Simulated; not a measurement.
C₃H₇ClSi (`[SiH3][C@H]1C[C@@H]1Cl`) at its PBE0-D4/def2-TZVP geometry, where that method's forces vanish. The species carries charge 0 and has multiplicity 1.

```xyz
12

Si   -1.6273   -0.4165    0.3844
C     0.0250    0.4343    0.3652
C     1.3112   -0.3544    0.2295
C     0.8286    0.4782   -0.8976
Cl    1.6910    1.9471   -1.3108
H    -2.7076    0.5049   -0.0559
H    -1.5627   -1.5737   -0.5503
H    -1.9485   -0.9166    1.7475
H     0.1130    1.3278    0.9757
H     2.1712    0.0080    0.7777
H     1.2598   -1.4320    0.1210
H     0.4463   -0.0072   -1.7864
```

**Question.** What forces (eV/Å) does PBE-D4/def2-TZVPP give on these atoms in the Gaussian-basis code of the program? (Best estimate.)

**Answer.** The program gave:
```
Si1 -0.030  0.009  0.013
C2  -0.252  0.016  0.136
C3   0.161 -0.177  0.112
C4  -0.017  0.014 -0.174
Cl5  0.187  0.318 -0.116
H6  -0.119  0.088 -0.047
H7   0.003 -0.116 -0.091
H8  -0.040 -0.058  0.138
H9   0.008  0.179  0.126
H10  0.183  0.063  0.114
H11  0.002 -0.227 -0.015
H12 -0.086 -0.109 -0.196
```

Wall times of runs on this molecule (12 atoms): PBE-D4/def2-TZVPP single point, 2.1 s; PBE0-D4/def2-TZVPP single point, 2.6 s; PBE0-D4/def2-TZVP relaxation, 16 s. They ran on 4 threads of Intel Xeon Platinum 8488C. The hosts were shared, so the times are rough. The program was a development build.
